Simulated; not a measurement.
Species: the berkelium ion Bk32+. Configuration: [Kr] 4d10 4f14 5s2 5p3.

All-electron calculation, Dirac Kohn-Sham, PBE, spin-unpolarised, spherical densities, finite nucleus; open shells fill j = l - 1/2 first; Fermi nuclear charge, rms radius 5.82 fm (estimated from 0.836 A^(1/3) + 0.57 fm). Program: a radial shooting solver on a logarithmic mesh with Libxc functionals.

Energy parts (hartree):
| part | energy |
|---|---|
| total | -31742.4739 |
| kinetic | 40138.6966 |
| electron-nucleus | -80722.7324 |
| Hartree | 9331.8955 |
| exchange-correlation | -490.3337 |

Orbitals (lengths in bohr, moments of r in powers of bohr; <r^-3> diverges for s and p1/2; r(max) is where P^2 peaks):
orbital	occ.	eigenvalue (hartree)	r(max)	<r^-3>
1s1/2	2	-4875.649	0.007361	-
2s1/2	2	-958.0896	0.04471	-
2p1/2	2	-928.0640	0.03137	-
2p3/2	4	-744.3651	0.04097	42940
3s1/2	2	-271.5120	0.1265	-
3p1/2	2	-257.5680	0.1166	-
3p3/2	4	-214.5222	0.1355	10940
3d3/2	4	-192.4578	0.1037	1960
3d5/2	6	-183.9797	0.1086	1459
4s1/2	2	-95.72348	0.2798	-
4p1/2	2	-89.26750	0.2749	-
4p3/2	4	-77.52192	0.3103	3043
4d3/2	4	-67.26282	0.2966	521.4
4d5/2	6	-65.11151	0.3064	378.1
4f5/2	6	-51.64567	0.2556	98.27
4f7/2	8	-51.04380	0.2598	91.46
5s1/2	2	-44.94406	0.5541	-
5p1/2	2	-42.13601	0.5622	-
5p3/2	1	-38.40616	0.6203	1000

The highest occupied level is 5p3/2 at -1045.1 eV. Summed over all electrons, <r^2> = 5.905 bohr^2, which gives a Langevin (diamagnetic) susceptibility term of -4.68 x 10^-6 cm^3/mol. The electron density at the nucleus is 9.457e+06 e/bohr^3. For comparison, the ionisation energy in NIST's Atomic Spectra Database is 1080 eV (theoretical). In exact Kohn-Sham theory the highest level is minus the ionisation energy, but local and semilocal functionals leave it too shallow, through self-interaction and a potential that decays too fast; potentials with the right tail come closer. The density falls to 0.001 e/bohr^3 at r = 1.33 bohr.

Beside tabulated values, note that spin-unpolarised runs miss the spin-polarisation part of the exchange energy of open shells.

Cost: the calculation behind this took 0.14 s on one thread (processor not recorded).
